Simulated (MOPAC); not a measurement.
MOPAC input (AM1):

```
AM1 FORCE THERMO(298,298) PRECISE LET GEO-OK AUX(PRECISION=9) THREADS=1
H2Ge

Ge    0.00226718 1    0.00078774 1   -0.05076063 1
H     0.01541860 1   -1.44905604 1   -0.58440890 1
H     0.03472643 1    1.46647712 1   -0.53830478 1
```

From the last part of the output:

```
     H    3   2.229001   0.039496   2.209556

          HEAT OF FORMATION =      62.361942 KCALS/MOLE

          ZERO POINT ENERGY       5.729 KCAL/MOL

           NORMAL COORDINATE ANALYSIS (Total motion = 1 Angstrom)

   Root No.       1         2         3

                 1 A1      2 A1      1 B2

                 122.4    1931.8    1953.4

           1   -0.0042   -0.0016   -0.0122
           2   -0.0121   -0.0046    0.0043
           3    0.0000    0.0000   -0.0000
           4   -0.0169    0.4974    0.4935
           5    0.4933    0.0125    0.0000
           6   -0.0000   -0.0000   -0.0000
           7    0.3213   -0.3807    0.3855
           8    0.3748    0.3204   -0.3082
           9   -0.0000   -0.0000    0.0000

           MASS-WEIGHTED COORDINATE ANALYSIS (NORMAL COORDINATES)

   Root No.       1         2         3

                 1 A1      2 A1      1 B2

                 122.4    1931.8    1953.4

           1   -0.0508   -0.0195   -0.1466
           2   -0.1448   -0.0556    0.0514
           3    0.0000    0.0000   -0.0000
           4   -0.0239    0.7057    0.6985
           5    0.6983    0.0177    0.0000
           6   -0.0000   -0.0000   -0.0000
           7    0.4548   -0.5401    0.5456
           8    0.5305    0.4545   -0.4362
           9   -0.0000   -0.0000    0.0000

          DESCRIPTION OF VIBRATIONS

 VIBRATION          1    1A1         ATOM PAIR     ENERGY CONTRIBUTION    RADIAL
 FREQUENCY           122.44         Ge1 -- H 3         +50.0% ( 58.6%)      0.1%
 TRANSITION DIPOLE   0.8625         Ge1 -- H 2         +50.0% ( 58.6%)      0.1%
 TRAVEL (Ang.)       0.0000
 REDUCED MASS        0.5207
 EFFECTIVE MASS      2.5447
 FORCE CONSTANT      0.0046

 VIBRATION          2    2A1         ATOM PAIR     ENERGY CONTRIBUTION    RADIAL
 FREQUENCY          1931.84         Ge1 -- H 2         +50.0% ( 70.7%)     99.0%
 TRANSITION DIPOLE   0.0755         Ge1 -- H 3         +50.0% ( 70.7%)     99.0%
 TRAVEL (Ang.)       0.2639
 REDUCED MASS        0.5013
 EFFECTIVE MASS      1.0611
 FORCE CONSTANT      1.1023

 VIBRATION          3    1B2         ATOM PAIR     ENERGY CONTRIBUTION    RADIAL
 FREQUENCY          1953.41         Ge1 -- H 3         +50.0% ( 70.7%)     99.6%
 TRANSITION DIPOLE   0.3949         Ge1 -- H 2         +50.0% ( 70.7%)     99.6%
 TRAVEL (Ang.)       0.2571
 REDUCED MASS        0.5222
 EFFECTIVE MASS      1.4050
 FORCE CONSTANT      1.1740

      SYMMETRY NUMBER FOR POINT-GROUP C2v =  2

          SYSTEM IS A GROUND STATE

 H2Ge

          MOLECULE IS NOT LINEAR

          THERE ARE  3 GENUINE VIBRATIONS IN THIS SYSTEM
          THIS THERMODYNAMICS CALCULATION IS LIMITED TO
          MOLECULES WHICH HAVE NO INTERNAL ROTATIONS

                    CALCULATED THERMODYNAMIC PROPERTIES
                                          *
   TEMP. (K)   PARTITION FUNCTION   H.O.F.    ENTHALPY  HEAT CAPACITY ENTROPY
                                   KCAL/MOL   CAL/MOLE    CAL/K/MOL  CAL/K/MOL

 298.00  VIB.     0.2241D+01                   435.2399     1.9599     3.0641
         ROT.     0.1239D+03                   888.2803     2.9808    12.5578
         INT.     0.2776D+03                  1323.5202     4.9407    15.6219
         TRA.     0.6230D+27                  1480.4672     4.9680    38.8425
         TOT.                       62.362    2803.9874     9.9087    54.4644

   *: NOTE: HEATS OF FORMATION ARE RELATIVE TO THE
            ELEMENTS IN THEIR STANDARD STATE AT 298K
              (=  Standard Enthalpy of Formation).

            Hvib:  Zero-point energy is not included.
                   frequencies of less than zero cm-1 are not included.
            Hrot = (3/2)RT
            Htra = (3/2)RT + pV = (5/2)RT

            Heat capacity is Cp, not Cv

          For more information, see: HTTP://OpenMOPAC.net/Manual/thermochemistry.html

           FORCE CONSTANT IN CARTESIAN COORDINATES (Millidynes/A)

    ATOM   CHEMICAL       X               Y               Z
   NUMBER   SYMBOL  FORCE CONSTANT  FORCE CONSTANT  FORCE CONSTANT

      1      Ge        3.569886        0.938737        0.005292
      2       H        2.209189        0.005139        0.000456
      3       H        1.322942        0.891386        0.000456

 **********************
 *                    *
 * JOB ENDED NORMALLY *
 *                    *
 **********************

 == MOPAC DONE ==
```
